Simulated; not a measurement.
Task: Charge is removed step by step from the 1s1/2 level of neutral lanthanum, starting from [Xe] 5d1 6s2. All-electron calculation, Dirac Kohn-Sham, LDA (Slater exchange, Perdew-Wang correlation), spin-unpolarised, spherical densities, finite nucleus; open shells fill j = l - 1/2 first; Fermi nuclear charge, rms radius 4.855 fm. Program: a radial shooting solver on a logarithmic mesh with Libxc functionals. At the starting occupation the eigenvalue is -38675 eV. Estimate the energy to remove one whole electron from this level, the eigenvalue at the end, and how far E(n) bends from a straight line.

Result: Delta-SCF 39071 eV; final eigenvalue -39463 eV; the deviation from the straight line is -98.533 eV at 0.5 electron removed, the largest on the grid computed. Slater's transition state (half an electron removed) gives 39071 eV. Integrating minus the eigenvalue over the occupation (Janak's theorem) gives 39071 eV. The mean slope of the eigenvalue, de/dn, is 788 eV per electron.

Time and hardware: 5 timed runs behind this needed 0.17 to 0.19 s of wall time each (median 0.18 s), on one thread of Arm Neoverse N1. The hosts were shared with other jobs, which can slow a run.
